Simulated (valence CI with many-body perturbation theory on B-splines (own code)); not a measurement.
**Missing levels of At⁷¹⁺**

Calculated by relativistic CI+MBPT: four valence electrons over a frozen Dirac-Fock core [Ne], radial functions for each j: 11 s, 11 p, 9 d, 7 f, 5 g, 2 h, 1 i, with the one-electron correlation potential Σ1 (screened to all orders), the two-electron term Σ2, the three-electron term Σ3, Breit, model QED; selected single and double excitations, second order for the rest (own B-spline code, finite nucleus).

No measured spectrum was set against this ion. As an estimate, large intervals hold to a few tenths of a per cent, small ones and those within an open d or f shell to about a per cent.

| Level | E (eV) |
| --- | --- |
| (3s^2 3p1/2^2) J=0 | 0.0 |
| (3s^2 3p1/2 3p3/2) J=1 | 690.0 |
| (3s^2 3p1/2 3p3/2) J=2 | 700.7 |
| (3s 3p1/2^2 3p3/2) J=2 | ? |
| (3s 3p1/2^2 3p3/2) J=1 | 933.7 |
| (3s^2 3p1/2 3d3/2) J=2 | 952.3 |
| (3s^2 3p1/2 3d3/2) J=1 | 1008.5 |
| (3s^2 3p1/2 3d5/2) J=2 | ? |
| (3s^2 3p1/2 3d5/2) J=3 | 1132.9 |
| (3s 3p1/2^2 3d3/2) J=1 | 1170.9 |
| (3s 3p1/2^2 3d3/2) J=2 | ? |
| (3s 3p1/2^2 3d5/2) J=3 | 1343.7 |
| (3s 3p1/2^2 3d5/2) J=2 | ? |
| (3s^2 3p3/2^2) J=2 | ? |
| (3s^2 3p3/2^2) J=0 | ? |
| (3s 3p1/2 3p3/2^2) J=2 [a] | 1580.3 |
| (3s 3p1/2 3p3/2^2) J=3 | 1603.5 |
| (3s 3p1/2 3p3/2^2) J=0 | 1615.5 |
| (3s 3p1/2 3p3/2^2) J=2 [b] | 1632.1 |
| (3s 3p1/2 3p3/2^2) J=1 [a] | 1634.1 |

Levels are named by their leading jj configuration (3d3/2^4 stands for four electrons in 3d with j = 3/2), which in mixed levels can hold well under half, so a name can repeat and another be missing. Letters in brackets count levels of one name in rising energy.

**Question.** The levels stand in rising order. What does the calculation give for the missing energies?

**Answer.** (3s 3p1/2^2 3p3/2) J=2 903.2; (3s^2 3p1/2 3d5/2) J=2 1130.7; (3s 3p1/2^2 3d3/2) J=2 1180.0; (3s 3p1/2^2 3d5/2) J=2 1360.5; (3s^2 3p3/2^2) J=2 1399.7; (3s^2 3p3/2^2) J=0 1423.8.

Timing: the calculation behind this needed 3.5 min on one thread of Arm Neoverse V1. The host was shared with other jobs.
